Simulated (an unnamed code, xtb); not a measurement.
PBE against B3LYP (VWN5) for Al(Me)3 (SMILES [CH3][Al]([CH3])[CH3]), multiplicity 1. Each level is taken at its own relaxed geometries (xtb for GFN2-xTB; the unnamed code for the rest; where no basis is named, def2-TZVP; DFT functionals carry a dispersion term only where D3 is named).

The structure compared is the lowest at B3LYP (VWN5) among those that both levels reach and that pass the checks made (modes over 15 cm⁻¹, clear bonding, no singlet with degenerate open orbitals and, where defined, T1 under 0.022 for singlets or 0.03 for open shells and <S²> within 0.1 of the pure value). Its geometry at B3LYP (VWN5):

```xyz
13

Al    -0.0002     0.0001     0.0002
C     -1.3478    -1.4185    -0.1930
H     -1.3948    -1.7757    -1.2280
H     -2.3502    -1.0426     0.0407
H     -1.1629    -2.2850     0.4464
C     -0.1567     1.6546    -1.0504
H      0.7355     1.8152    -1.6660
H     -0.2305     2.5295    -0.3945
H     -1.0235     1.6679    -1.7156
C      1.5043    -0.2360     1.2438
H      2.1822     0.6203     1.2749
H      2.0981    -1.1176     0.9771
H      1.1467    -0.4124     2.2644
```
Charge 0, spin multiplicity 1.

```csv
quantity,GFN2-xTB,PBE,B3LYP (VWN5),PBE − B3LYP (VWN5)
mean C–Al bond (Å),1.995,1.971,1.966,+0.005
mean C–H bond (Å),1.095,1.102,1.095,+0.007
highest mode (cm⁻¹),2938,3045,3086,-41
harmonic zero-point energy (kcal/mol),63.84,64.48,66.05,-1.57
```

The ab initio and DFT runs are restricted. Only some starts were tried; other isomers or loose complexes may lie lower. Modes are matched by rank, not by symmetry. 

B3LYP (VWN5) is itself an approximate functional, so these are differences between two approximations. Differences are taken before rounding.
Bonds are judged by distance (1.2 times the sum of covalent radii, 1.32 for bridging hydrogen, 1.5 where pieces are held stiffly; atoms across a flat four-ring of two O, N, S or halogen bridges, and doubly bridged s-block atoms, are not joined).
